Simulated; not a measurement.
Results of a calculation; reference values are marked as such.
Exchange energies: the exact (Fock) value of the Kohn-Sham orbitals and density-functional approximations, as 100 (|E| - |E exact|)/|E exact|, negative where the magnitude is too small. Species: Yb [Xe] 4f14 6s2; Ga2+ [Ar] 3d10 4s1; Bk4+ [Rn] 5f7; F2+ [He] 2s2 2p3. Level of theory: non-relativistic Kohn-Sham, exchange-only B88, spin-polarised, spherical densities, point nucleus (a radial shooting solver on a logarithmic mesh with Libxc functionals). Every spin shell is full or empty, so the densities are truly spherical. Functionals are evaluated on that one density, not self-consistently.

functional             Yb      Ga2+      Bk4+       F2+
exact (hartree)  -275.747  -72.9620  -469.217  -9.18448
LDA                 -3.79     -5.70     -3.50    -10.25
PBEsol              -1.63     -2.45     -1.68     -4.39
revPBE              +0.03     +0.02     -0.27     -0.06
RPBE                +0.06     +0.10     -0.24     +0.17
WC                  -0.39     -0.83     -0.59     -2.33
SOGGA               -1.64     -2.47     -1.68     -4.48
B86b                +0.30     +0.31     -0.03     -0.11
G96                 +0.73     +0.53     +0.46     -0.09
EV93                -0.19     +0.40     -0.57     +2.63
APBE                +0.56     +0.69     +0.19     +0.48
TPSS                -0.12     +0.19     -0.49     +0.29
MS2                 -0.40     -0.19     -0.69     +0.27
Tao-Mo              -0.57     -0.40     -0.84     +0.14
MVS                 +0.25     +0.16     +0.03     -0.29

Run times: 4 timed runs behind this took 0.14 to 0.46 s of wall time each, on one thread (processor not recorded).
